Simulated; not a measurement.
Sn(eta1-allyl)H3 (C3H8Sn). The state is a singlet with charge 0. Geometry r2SCAN-D4/def2-SVP; atoms count from 1.

Cartesian coordinates in Å:
```
C 0.351 -0.487 0.661
C 0.228 0.993 0.614
C -0.862 1.700 0.951
Sn 0.260 -1.336 -1.352
H 1.316 -0.811 1.084
H -0.460 -0.952 1.246
H 1.109 1.537 0.244
H -1.769 1.210 1.324
H -0.881 2.790 0.867
H 1.424 -0.559 -2.343
H -1.306 -1.063 -1.992
H 0.589 -3.021 -1.303
```

In the def2 sets Sn takes a core potential; there is no spin–orbit coupling. Another isomer (singlet) lies 0.06 eV lower at PBE0-D4/def2-TZVP; other spin states weren't run for this one.

Question: Estimate the Mulliken populations from the PBE0/def2-TZVP orbitals of the program.

Answer: 
```tsv
atom	charge (e)
C1	-0.43
C2	-0.12
C3	-0.30
Sn4	0.38
H5	0.15
H6	0.14
H7	0.12
H8	0.12
H9	0.13
H10	-0.06
H11	-0.06
H12	-0.06
```
Mulliken values depend strongly on the basis.

Question: And the Mayer bond orders between heavy atoms (over 0.3)?

Answer: C1–C2 1.01 (1.49 Å); C1–Sn4 0.88 (2.19 Å); C2–C3 1.95 (1.34 Å).
